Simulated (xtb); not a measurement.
xtb input (GFN2-xTB):

```bash
xtb mol.xyz --gfn 2 --ohess tight --chrg 1 --uhf 1
```
mol.xyz:
```
3

Si    -0.05537523     0.06215781     0.88587257
Br     1.18642088    -1.23522147    -0.54061237
Cl    -1.20333062     1.14388050    -0.36858590
```

Output:

```
           -------------------------------------------------
          |                Calculation Setup                |
           -------------------------------------------------

           -------------------------------------------------
          |                 G F N 2 - x T B                 |
           -------------------------------------------------

        Reference                      10.1021/acs.jctc.8b01176
      * Hamiltonian:
        H0-scaling (s, p, d)           1.850000    2.230000    2.230000
        zeta-weighting                 0.500000
      * Dispersion:
        s8                             2.700000
        a1                             0.520000
        a2                             5.000000
        s9                             5.000000
      * Repulsion:
        kExp                           1.500000    1.000000
        rExp                           1.000000
      * Coulomb:
        alpha                          2.000000
        third order                    shell-resolved
        anisotropic                    true
        a3                             3.000000
        a5                             4.000000
        cn-shift                       1.200000
        cn-exp                         4.000000
        max-rad                        5.000000

          ...................................................
          :                      SETUP                      :
          :.................................................:
          :  # basis functions                  30          :
          :  # atomic orbitals                  27          :
          :  # shells                            9          :
          :  # electrons                        17          :
          :  max. iterations                   250          :
          :  Hamiltonian                  GFN2-xTB          :
          :  restarted?                      false          :
          :  GBSA solvation                  false          :
          :  PC potential                    false          :
          :  electronic temp.          300.0000000     K    :
          :  accuracy                    1.0000000          :
          :  -> integral cutoff          0.2500000E+02      :
          :  -> integral neglect         0.1000000E-07      :
          :  -> SCF convergence          0.1000000E-05 Eh   :
          :  -> wf. convergence          0.1000000E-03 e    :
          :  Broyden damping             0.4000000          :
          :  net charge                          1          :
          :  unpaired electrons                  1          :
          ...................................................

 iter      E             dE          RMSdq      gap      omega  full diag
   1     -9.7692718 -0.976927E+01  0.133E+01    3.11       0.0  T
   2     -9.8386586 -0.693869E-01  0.115E+01    2.03       1.0  T
   3     -9.8922123 -0.535537E-01  0.590E+00    2.67       1.0  T
   4     -9.7961815  0.960309E-01  0.835E+00    1.88       1.0  T
   5     -9.9111887 -0.115007E+00  0.191E+00    2.34       1.0  T
   6     -9.9115565 -0.367733E-03  0.937E-01    2.43       1.0  T
[...]
   full:       -1.012       0.961       0.440       3.720
molecular quadrupole (traceless):
                xx          xy          yy          xz          yz          zz
 q only:        0.975      -3.977       0.933      -0.388       0.401      -1.907
  q+dip:        1.395      -3.858       0.993       1.685      -1.700      -2.388
   full:        1.256      -1.377       0.894       1.618      -1.731      -2.149

           -------------------------------------------------
          |                Geometry Summary                 |
           -------------------------------------------------

      molecular mass/u    :      143.4419641
   center of mass at/Å    :        0.3922542      -0.4297469      -0.1585163
  moments of inertia/u·Å² :        0.1446863E+02   0.3643883E+03   0.3788569E+03
rotational constants/cm⁻¹ :        0.1165116E+01   0.4626283E-01   0.4449604E-01

 * 2 selected distances

     #   Z          #   Z                                           value/Å
     1  14 Si       2  35 Br                                      2.1655591 (max)
     1  14 Si       3  17 Cl                                      1.9386890 (min)

 * 2 distinct bonds (by element types)

   Z      Z             #   av. dist./Å        max./Å        min./Å
  14 Si  17 Cl          1     1.9386890     1.9386890     1.9386890
  14 Si  35 Br          1     2.1655591     2.1655591     2.1655591

           -------------------------------------------------
          |               Frequency Printout                |
           -------------------------------------------------
 projected vibrational frequencies (cm⁻¹)
eigval :       -0.00    -0.00    -0.00     0.00     0.00     0.00
eigval :      127.10   398.57   671.25
 reduced masses (amu)
   1: 35.43   2: 40.92   3: 73.89   4: 78.93   5: 42.85   6: 40.55   7: 42.17   8: 44.06
   9: 31.52
 IR intensities (km·mol⁻¹)
   1: 10.41   2: 11.47   3:  1.42   4:  0.16   5:  8.72   6:  2.00   7: 13.59   8:  7.41
   9: 35.12
 Raman intensities (Ä⁴*amu⁻¹)
   1:  0.00   2:  0.00   3:  0.00   4:  0.00   5:  0.00   6:  0.00   7:  0.00   8:  0.00
   9:  0.00
 output can be read by thermo (or use thermo option).
 writing <g98.out> molden fake output.
 recommended (thermochemical) frequency scaling factor: 1.0
           -------------------------------------------------
          |             Thermodynamic Functions             |
           -------------------------------------------------

cs  symmetry found (for desy threshold:  0.10E+00) used in thermo

          ...................................................
          :                      SETUP                      :
          :.................................................:
          :  # frequencies                           3      :
          :  # imaginary freq.                       0      :
          :  linear?                             false      :
          :  only rotor calc.                    false      :
          :  symmetry                               cs      :
          :  rotational number                       1      :
          :  scaling factor                  1.0000000      :
          :  rotor cutoff                   50.0000000 cm⁻¹ :
          :  imag. cutoff                  -20.0000000 cm⁻¹ :
Note: The following floating-point exceptions are signalling: IEEE_UNDERFLOW_FLAG IEEE_DENORMAL
normal termination of xtb
          :.................................................:

    mode    ω/cm⁻¹     T·S(HO)/kcal·mol⁻¹    T·S(FR)/kcal·mol⁻¹   T·S(vib)
   ------------------------------------------------------------------------
       1    127.10    -0.89132 ( 97.66%)    -0.78002 (  2.34%)    -0.88872
   ------------------------------------------------------------------------

   temp. (K)  partition function   enthalpy   heat capacity  entropy
                                   cal/mol     cal/K/mol   cal/K/mol   J/K/mol
 298.15  VIB   2.66                  702.552      4.263      4.291
         ROT  0.108E+06              888.752      2.981     26.012
         INT  0.287E+06             1591.305      7.244     30.303
         TR   0.166E+28             1481.254      4.968     40.775
         TOT                        3072.5587    12.2117    71.0782   297.3910

       T/K    H(0)-H(T)+PV         H(T)/Eh          T*S/Eh         G(T)/Eh
   ------------------------------------------------------------------------
    298.15    0.489643E-02    0.762322E-02    0.337715E-01   -0.261483E-01
   ------------------------------------------------------------------------

         :::::::::::::::::::::::::::::::::::::::::::::::::::::
         ::                  THERMODYNAMIC                  ::
         :::::::::::::::::::::::::::::::::::::::::::::::::::::
         :: total free energy          -9.941563943233 Eh   ::
         ::.................................................::
         :: total energy               -9.915415639718 Eh   ::
         :: zero point energy           0.002726786618 Eh   ::
         :: G(RRHO) w/o ZPVE           -0.028875090133 Eh   ::
         :: G(RRHO) contrib.           -0.026148303515 Eh   ::
         :::::::::::::::::::::::::::::::::::::::::::::::::::::

optimized geometry written to: xtbopt.xyz

           -------------------------------------------------
          | TOTAL ENERGY               -9.915415639718 Eh   |
          | TOTAL ENTHALPY             -9.907792419086 Eh   |
          | TOTAL FREE ENERGY          -9.941563943233 Eh   |
          | GRADIENT NORM               0.000311657662 Eh/α |
          | HOMO-LUMO GAP               1.998212786865 eV   |
           -------------------------------------------------

------------------------------------------------------------------------
------------------------------------------------------------------------
 total:
 SCF:
 ANC optimizer:
 analytical hessian:
```
